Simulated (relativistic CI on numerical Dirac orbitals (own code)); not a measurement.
## Crystal-field levels of Bh³⁺, 6d4

Calculated by Dirac-Coulomb-Breit CI, orbitals from a KLI potential per configuration, model QED (radiative potential, 1s self-energy scaled to tabulated hydrogen-like ionisation energies), valence Slater integrals scaled by 0.85, one configuration in a parametric crystal field (own radial code).

Field parameters in Wybourne normalisation: D3d B²₀ = −7Dσ, B⁴₀ = −14Dq − 21Dτ, B⁴₃ = −14√(10/7) Dq. The field is a parameter set, without covalency.

S is read from ⟨S²⟩ = S(S + 1).

Levels (cm⁻¹, degeneracy): 0 (1), 5858 (2), 6573 (1), 9371 (1), 9392 (2), 9710 (2), 18980 (2), 19671 (1), 19726 (2), 30860 (1), 37509 (1), 37530 (1).

Q: Which field gives this pattern?
A. D3d, 10Dq = 43700, Dσ = -1200, Dτ = 40 cm⁻¹
B. D3d, 10Dq = 43700, Dσ = 330, Dτ = 40 cm⁻¹
C. D3d, 10Dq = 43700, Dσ = 980, Dτ = 40 cm⁻¹
D. D3d, 10Dq = 43700, Dσ = 110, Dτ = 40 cm⁻¹

A: B. D3d, 10Dq = 43700, Dσ = 330, Dτ = 40 cm⁻¹, ground level with S = 0.98.
